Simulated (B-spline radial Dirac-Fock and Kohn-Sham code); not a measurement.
**Conversion-electron coefficients: Ac, 868 keV**

Z = 89 (actinium), transition energy 868 keV. Calculated with a radial atomic solver, using a Dirac-Hartree-Slater potential of the neutral atom with a Latter tail (no hole, which puts coefficients of high multipoles low close above an edge), finite nucleus with surface currents. Subshells that would emit electrons below 1 keV are left out.

```tsv
subshell	electron energy (keV)	E3	E4	M2	M3	M4
K	761.25	0.0212	0.0430	0.0842	0.154	0.272
L1	848.16	0.00410	0.0101	0.0155	0.0324	0.0662
L2	848.92	0.00374	0.0136	0.00229	0.00648	0.0170
L3	852.13	0.000523	0.00160	0.000261	0.00204	0.00987
M1	863.00	0.00100	0.00257	0.00373	0.00799	0.0167
M2	863.34	0.00101	0.00374	0.000616	0.00177	0.00469
M3	864.09	0.000148	0.000460	7.45e-05	0.000596	0.00295
M4	864.63	1.90e-06	1.69e-05	1.04e-06	9.72e-06	5.89e-05
M5	864.78	1.02e-06	5.23e-06	2.17e-07	1.01e-06	1.20e-05
N1	866.73	0.000273	0.000706	0.00101	0.00218	0.00459
N2	866.92	0.000274	0.00101	0.000166	0.000478	0.00127
N3	867.11	3.99e-05	0.000124	2.01e-05	0.000162	0.000803
N4	867.33	5.75e-07	5.13e-06	3.16e-07	2.95e-06	1.80e-05
N5	867.36	3.07e-07	1.58e-06	6.47e-08	3.05e-07	3.66e-06
N6	867.68	4.30e-10	1.75e-09	9.55e-11	5.97e-10	7.85e-09
N7	867.68	4.33e-10	1.24e-09	1.36e-10	2.89e-10	9.18e-10
total		0.0324	0.0776	0.108	0.209	0.398
```

Question: For a pure M4 transition, what fraction of decays emits a photon?

Answer: 1/(1 + α) = 0.715 with the total α = 0.398; the total includes the outer subshells that are not listed.
